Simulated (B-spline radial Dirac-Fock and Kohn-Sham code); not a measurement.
The Lv atom: differential elastic cross section for electrons at 784 eV

Level of theory: relativistic (Dirac) partial waves in the static field of the Dirac-Fock atom with Furness-McCarthy exchange, without polarisation or absorption potentials; an atomic code on a B-spline grid.

The run's input, task.json:

```json
{"items": [{
  "Z": 116,
  "q": 0,
  "cfg": [[1, 0, 2], [2, 0, 2], [2, 1, 6], [3, 0, 2], [3, 1, 6], [3, 2, 10], [4, 0, 2], [4, 1, 6], [4, 2, 10], [4, 3, 14], [5, 0, 2], [5, 1, 6], [5, 2, 10], [5, 3, 14], [6, 0, 2], [6, 1, 6], [6, 2, 10], [7, 0, 2], [7, 1, 4]],
  "A": 293,
  "rrms": 6.1226,
  "do": "elastic",
  "energies": [[784.0, 0]],
  "theta": [0, 0.5, 1, 2, 4, 8, 12, 16, 24, 32, 45, 60, 75, 90, 105, 120, 135, 150, 165, 180]
}]}
```

Command: `python xray2_run.py task.json out`

```csv
θ (°),dσ/dΩ (Å²/sr),Sherman function
0,63.7,0.000
0.5,63.2,0.000
1,61.6,0.000
2,56.1,-0.001
4,39.4,-0.001
8,13.4,-0.005
12,4.15,-0.011
16,1.54,-0.007
24,0.657,0.062
32,0.426,0.083
45,0.0455,-0.337
60,0.170,0.068
75,0.0672,0.367
90,0.0450,-0.506
105,0.118,-0.237
120,0.00213,-0.844
135,0.0752,0.097
150,0.0166,0.132
165,0.117,-0.034
180,0.358,0.000
```

**Question.** What integrated cross sections go with this distribution?

**Answer.** The total elastic cross section is 4.14 Å², the first transport cross section 0.920 Å² and the second, weighted with (3/2) sin²θ, 1.16 Å². The mean deflection is ⟨1 − cos θ⟩ = 0.222, and 10 % of the collisions scatter beyond 90°.

On this grid of angles the cross section has minima near 45°, 90°, 120°, 150°, from interference among the few low partial waves with large phase shifts.

Phase shifts modulo π (rad) for κ = −1 to −5: -1.467, -1.035, -0.232, 0.453, 1.122.

Values without a named source are computed, but for edge energies of neutral atoms, which are taken from tables.
